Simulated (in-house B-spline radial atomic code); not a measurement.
Solving the quasi-particle equation for 6d up of Ds VI (Ds5+)

Configuration [Rn] 5f14 6d5, highest spin, start HSE06; correlation leaves out the 8 deepest shells. Computed with a B-spline radial code for spherical atoms: all electrons, scalar-relativistic (spin-free one-electron X2C), finite nucleus, each spin shell either full or empty, empty states to l = 9 with an (l + 1/2)⁻⁴ tail; G0W0 by contour deformation at full frequency.

At the mean-field level ε = -64.093 eV the matrix elements are Σx = -33.392 eV, v_xc = -28.174 eV and Σc(ε) = -0.799 eV, and the slope of the correlation self-energy is dΣc/dω = -0.0501. The quasi-particle energy solves E = ε + Σx − v_xc + Σc(E).

Q: What does the linearised equation give?

A: Z = 1/(1 − dΣc/dω) = 1/1.0501 = 0.9523. The first-order shift is Σx − v_xc + Σc(ε) = -33.392 − (-28.174) + (-0.799) = -6.017 eV, so E ≈ ε + Z × shift = -64.093 + 0.9523 × (-6.017) = -69.823 eV.

Q: How does that compare with the full solution and with static screening?

A: Solving the equation at full frequency dependence gives E = -69.647 eV, where Σc = -0.337 eV and the weight is 0.849; the linearised value is off by 175 meV. Leaving Z out would give -70.110 eV. Static COHSEX puts -3.101 eV in place of Σc and gives -72.412 eV, 2.76 eV deeper.

The calculation behind this took 5 s of wall time on one thread of Intel Xeon 6975P-C (Granite Rapids). The host was shared with other jobs.
